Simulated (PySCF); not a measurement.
## Ionisation energy of Hs⁷⁰⁺ by level of theory

Hs⁷⁰⁺ [Kr] 4d2 [4d3/2^2, M_J = 2] → Hs⁷¹⁺ [Kr] 4d1 [4d3/2^1, M_J = 3/2], as a difference of total energies. Computed with PySCF 2.14 in an even-tempered Gaussian basis (15 s from 14 bohr⁻², ratio 2.8; 14 p from 19 bohr⁻², ratio 2.8; 9 d from 19 bohr⁻², ratio 2.8; 3 f from 67 bohr⁻², ratio 3), with the two-component X2C-1e Hamiltonian. Correlated levels: [Ar] 3d10 frozen; the 86 highest virtual spinors dropped. "Screened" scales the spin-orbit matrix elements by Boettger's factors to mimic the two-electron term; Breit and QED terms are absent.

```csv
method,ionisation energy (eV)
GHF (spin-free),5137.7
GMP2 (spin-free),5137.4
GHF (screened spin-orbit),5213.9
GMP2 (screened spin-orbit),5213.8
```

Breit and QED terms and the two-electron picture change are absent.

The spin-free rows relax to the high-spin LS determinant and lack the spin-orbit shift.

The labels give the starting determinants; with spin-orbit coupling the two ends relaxed to ⟨J²⟩ = 6.00, ⟨L²⟩ = 10.40, ⟨S²⟩ = 1.93 and ⟨J²⟩ = 3.75, ⟨L²⟩ = 6.48, ⟨S²⟩ = 1.23.

For comparison: 5220 ± 60 eV (theoretical estimate listed by NIST; NIST Atomic Spectra Database, ionization energies).
